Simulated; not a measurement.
Values are calculated unless marked as measured or tabulated.
Ts, 117 electrons, occupied as [Rn] 5f14 6d10 7s2 7p5 (a chosen configuration; the ground configuration is not known). Level of theory: Dirac Kohn-Sham, BP86, spin-unpolarised, spherical densities, point nucleus; open shells are shared between the two j in proportion to 2j + 1 (a radial shooting solver on a logarithmic mesh with Libxc functionals).

Normalised radial functions P(r) = r R(r) (large component), r in bohr:

r,5f7/2,6d3/2
0.001122,0.0000,0.0002
0.001814,0.0000,0.0005
0.002932,0.0000,0.0014
0.004738,0.0000,0.0038
0.007718,0.0003,0.0111
0.01247,0.0015,0.0309
0.02016,0.0079,0.0801
0.03257,0.0374,0.1760
0.05264,0.1463,0.2778
0.08508,0.4296,0.1849
0.1375,0.7947,-0.2303
0.2222,0.5567,-0.2886
0.3591,-0.6912,0.4311
0.5803,-1.4138,0.1946
0.9453,-0.7485,-0.9025
1.528,-0.1362,-0.8264
2.469,-0.0068,-0.2419
3.99,-0.0001,-0.0234
6.448,0.0000,-0.0005
10.42,0.0000,0.0000

5f7/2: eigenvalue -132.98 eV, 1 radial node at r = 0.283 bohr, <r> = 0.635 bohr, 90 % of the charge inside 0.946 bohr. 6d3/2: eigenvalue -33.994 eV, 3 radial nodes at r = 0.108, 0.275, 0.630 bohr, <r> = 1.31 bohr, 90 % of the charge inside 1.91 bohr.

Timing: the calculation behind this took 0.33 s (wall time) on one thread of Intel Xeon Platinum 8488C. The host was shared, so the time is rough.
